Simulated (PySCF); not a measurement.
## Simulated absorption spectrum

Compound: C7H15BO.
Numbering: `[CH3:1][CH:2]([CH3:3])[O:4][C@H:5]1[BH:6][CH2:7][CH2:8][CH2:9]1` (hydrogens: H10, H11, H12 on C1; H13 on C2; H14, H15, H16 on C3; H17 on C5; H18 on B6; H19, H20 on C7; H21, H22 on C8; H23, H24 on C9)

Theory: PySCF 2.14.0, density-fitted response routines, TDDFT wB97X-D/def2-SVPD, vertical, gas phase, core orbitals frozen in the response. The structure is a single PBE0-D3(BJ)/def2-SVP conformer in the gas phase; no vibrational or solvent corrections.

Computed states:

| state | E (eV) | f |
| --- | --- | --- |
| S1 | 5.49 | 0.0008 |
| S2 | 6.10 | 0.022 |
| S3 | 6.41 | 0.0035 |
| S4 | 7.38 | 0.011 |
| S5 | 7.68 | 0.019 |
| S6 | 7.92 | 0.0050 |
| S7 | 8.01 | 0.0099 |
| S8 | 8.04 | 0.0082 |
| S9 | 8.06 | 0.0018 |
| S10 | 8.20 | 0.0092 |

Each state is given a Gaussian of 0.25 eV full width at half maximum, with ε(max) = 2.175×10⁸ f / Δν̃ (Δν̃ the width in cm⁻¹). The width is an assumption, not a result. The curve ends short of the highest state used, and states not computed would add to its high-energy end.

Question: Give the broadened spectrum and its maxima.

Answer: 
E (eV), ε (L mol⁻¹ cm⁻¹) and a bar:
```
     5.11          0 
     5.17          1 
     5.23          5 
     5.29         15 
     5.34         33 
     5.40         63 #
     5.46         85 #
     5.52         85 #
     5.58         61 #
     5.63         36 
     5.69         16 
     5.75         13 
     5.81         52 #
     5.86        170 ##
     5.92        532 #######
     5.98       1211 ###############
     6.04       2004 #########################
     6.10       2413 ##############################
     6.15       2218 ############################
     6.21       1540 ###################
     6.27        883 ###########
     6.33        547 #######
     6.39        440 #####
     6.44        376 #####
     6.50        258 ###
     6.56        132 ##
     6.62         49 #
     6.67         17 
     6.73          4 
     6.79          1 
     6.85          0 
     6.91          0 
     6.96          0 
     7.02          3 
     7.08         20 
     7.14         86 #
     7.19        226 ###
     7.25        541 #######
     7.31        943 ############
     7.37       1212 ###############
     7.43       1212 ###############
     7.48       1137 ##############
     7.54       1266 ################
     7.60       1717 #####################
```

Maxima: 226 nm (5.49 eV), ε about 88, made up of S1 (100%); 203 nm (6.11 eV), ε about 2400, made up of S2 (100%); 168 nm (7.40 eV), ε about 1200, made up of S4 (95%) (ε in L mol⁻¹ cm⁻¹; maxima over ε = 5, shares over 10%). At its high-energy end, 7.60 eV, the curve is still rising (ε about 1700, from S5).

Question: Coming from long wavelengths, where does ε first pass 100 L mol⁻¹ cm⁻¹?

Answer: At about 212 nm (5.84 eV), 0.35 eV above S1.

Question: On this curve, what absorbance would a 10⁻⁵ mol/L sample give at 222 nm over a 1 cm path?

Answer: 222 nm is 5.585 eV, where ε is about 59 L mol⁻¹ cm⁻¹, so A = ε c l ≈ 0.00059 (Beer–Lambert, with the gas-phase spectrum and the assumed width).

Question: Does any computed singlet lie in the visible range?

Answer: No computed singlet lies in the visible range (380 to 750 nm); the lowest, at 226 nm, stands 2.23 eV above its violet end (3.26 eV).

All these states lie below the vertical ionisation energy of 9.18 eV (ΔSCF).

Time: 11 min of wall time; peak memory 1.5 GiB. Hardware: one thread, Arm Neoverse N1 (aarch64), shared host with 64 logical CPUs at a one-minute load of 57.
